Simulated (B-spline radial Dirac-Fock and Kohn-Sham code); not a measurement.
**Core and valence levels of Ac³⁺**

System: the Ac³⁺ ion, [Xe] 4f14 5d10 6s2 6p6, inside a Watson sphere of charge -3 and radius 2 Å (a model of the Madelung potential; inside it an electron's potential energy is raised by 21.6 eV); nuclear rms radius 5.6697 fm (A = 227).

The run's input, task.json:

```json
{"items": [{
  "Z": 89,
  "q": 3,
  "cfg": [[1, 0, 2], [2, 0, 2], [2, 1, 6], [3, 0, 2], [3, 1, 6], [3, 2, 10], [4, 0, 2], [4, 1, 6], [4, 2, 10], [4, 3, 14], [5, 0, 2], [5, 1, 6], [5, 2, 10], [6, 0, 2], [6, 1, 6]],
  "A": 227,
  "rrms": 5.6697,
  "watson": [-3, 2.0],
  "do": ["binding"]
}]}
```

Run with: `python xray_run.py task.json out`

These are calculated numbers from a B-spline atomic structure program; the model is Dirac-Fock energy differences between relaxed states, corrected for Breit and QED terms. Electron correlation is not included. Energies are counted from the vacuum level.

All terms are in eV, carry their sign (relaxation lowers the binding energy) and add up to the binding energy; ⟨r⟩ is the mean radius of the orbital in the initial state.

```
subshell  −ε (Koopmans)  relaxation    Breit      QED  binding energy  ⟨r⟩ (bohr)
      1s       107516.5     -100.37  -427.59  -227.57        106761.0       0.014
      2s        20009.9      -59.51   -52.02   -36.82         19861.6       0.059
   2p1/2        19244.8      -65.12   -86.09    -2.28         19091.3       0.048
   2p3/2        15990.9      -59.64   -47.14    -4.60         15879.6       0.058
      3s         5070.1      -32.84   -10.03    -8.65          5018.6       0.154
   3p1/2         4724.2      -34.35   -17.08    -0.77          4672.0       0.146
   3p3/2         3973.0      -31.35    -8.64    -1.20          3931.8       0.163
   3d3/2         3422.6      -34.93    -7.43     0.64          3380.9       0.141
   3d5/2         3268.9      -33.93    -4.83     0.25          3230.4       0.146
      4s         1303.8      -14.14    -2.16    -2.25          1285.3       0.337
   4p1/2         1148.6      -14.25    -3.83    -0.14          1130.4       0.337
   4p3/2          953.7      -12.66    -1.62    -0.25           939.2       0.371
   4d3/2          703.7      -12.86    -1.10     0.20           690.0       0.370
   4d5/2          667.3      -12.38    -0.49     0.11           654.5       0.381
   4f5/2          338.5      -12.99     0.14     0.17           325.8       0.375
   4f7/2          329.4      -12.73     0.41     0.14           317.2       0.381
      5s          293.3       -4.71    -0.39    -0.51           287.7       0.719
   5p1/2          232.4       -4.48    -0.71     0.00           227.2       0.753
   5p3/2          188.8       -3.84    -0.21    -0.03           184.7       0.828
   5d3/2          96.48       -3.26    -0.06     0.06           93.22       0.944
   5d5/2          89.99       -3.08     0.05     0.04           87.00       0.973
      6s          49.81       -0.75    -0.06    -0.10           48.92       1.619
   6p1/2          30.55       -0.68    -0.10     0.01           29.76       1.790
   6p3/2          22.84       -0.50    -0.02     0.00           22.33       1.993
```

For the deepest level, K (1s), the Breit terms make up -0.401 % of the binding energy, QED -0.213 % and orbital relaxation -0.094 %.
